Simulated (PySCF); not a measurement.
# Magnetic susceptibility: 2-ethylbutanoic acid, C6H12O2

Geometry:
```tsv
atom	x (Å)	y (Å)	z (Å)
C1	2.304	0.807	-0.758
C2	1.531	-0.259	0.009
C3	0.014	-0.111	-0.174
C4	-0.743	-1.281	0.469
C5	-2.234	-1.233	0.159
C6	-0.432	1.177	0.477
O7	-0.318	1.445	1.643
O8	-0.988	2.024	-0.401
H9	3.374	0.656	-0.642
H10	2.057	1.801	-0.392
H11	2.064	0.764	-1.819
H12	1.761	-0.189	1.073
H13	1.831	-1.249	-0.341
H14	-0.226	-0.056	-1.240
H15	-0.588	-1.244	1.549
H16	-0.323	-2.217	0.097
H17	-2.739	-2.091	0.595
H18	-2.401	-1.245	-0.916
H19	-2.683	-0.329	0.564
H20	-1.265	2.841	0.044
```

Method: GIAO X3LYP/3-21G magnetisability, rotational g tensor and spin-rotation constants, non-relativistic, gas phase in PySCF 2.14.0. Geometry: GFN2-xTB.

What are the magnetisability and the molar susceptibility?

Isotropic -1366 × 10⁻³⁰ J/T², or -82.2 × 10⁻⁶ cm³/mol; principal values -1519, -1322, -1256 × 10⁻³⁰ J/T², anisotropy 237 × 10⁻³⁰ J/T² (root of half the summed squared differences of the principal values). The susceptibility is in cgs units.

Split it along the inertial axes a, b, c into diamagnetic and paramagnetic parts about the centre of mass, with the quadrupole moment.


```tsv
axis	χ (10⁻⁶ cm³/mol)	diamagnetic (10⁻⁶ cm³/mol)	paramagnetic (10⁻⁶ cm³/mol)	summed x² of all electrons (Å²)	quadrupole Θ (D Å)
a	-91.5	-619.1	527.7	162.1	+0.76
b	-78.5	-876.5	797.9	101.5	+7.44
c	-76.7	-1118.2	1041.5	44.5	-8.21
```
Anisotropies 2χaa − χbb − χcc = -27.7 and 2χbb − χaa − χcc = +11.1 × 10⁻⁶ cm³/mol. Θ is traceless in Buckingham's convention.

And the rotational g tensor?


| axis | rotational constant (GHz) | g | nuclear part | electronic part |
| --- | --- | --- | --- | --- |
| a | 2.3388 | +0.0044 | 0.5841 | -0.5797 |
| b | 1.6600 | -0.0100 | 0.6122 | -0.6223 |
| c | 1.2369 | -0.0032 | 0.6020 | -0.6052 |

Asymmetric top; isotopes 12C, 1H, 16O; no vibrational averaging.

Timing: the PySCF run behind this (20 atoms in its input) took 20 s of wall time on one thread of Intel Xeon Platinum 8259CL, with a peak memory of 0.54 GiB. The host was shared with other jobs.
